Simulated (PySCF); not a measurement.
Input for PySCF:
```python
from pyscf import gto, scf

mol = gto.M(
    atom='''
C    -1.428612    0.330961    0.086486
S     0.217710   -0.492669   -0.169667
O     1.290266    0.557391    0.224898
H    -1.540656    0.620627    1.130924
H    -2.188464   -0.397162   -0.187455
H    -1.504687    1.214335   -0.546896
''',
    basis='6-31g**',
    charge=-1,
    spin=0,
    verbose=4,
)

mf = scf.RHF(mol)
mf.kernel()
```

### Question
What is the computed number of basis functions (PySCF with HF/6-31G**)?

### Answer
61

### Question
Predict the total energy from HF/6-31G**.

### Answer
-511.9157 Eh

### Question
Predict the nuclear repulsion energy from HF/6-31G**.

### Answer
104.3416 Eh

### Question
What HOMO-LUMO gap does HF/6-31G** give?

### Answer
12.21 eV. The LUMO of this anion is unbound, and 6-31G** has no diffuse functions, so the gap depends strongly on the basis and would shrink with diffuse functions.
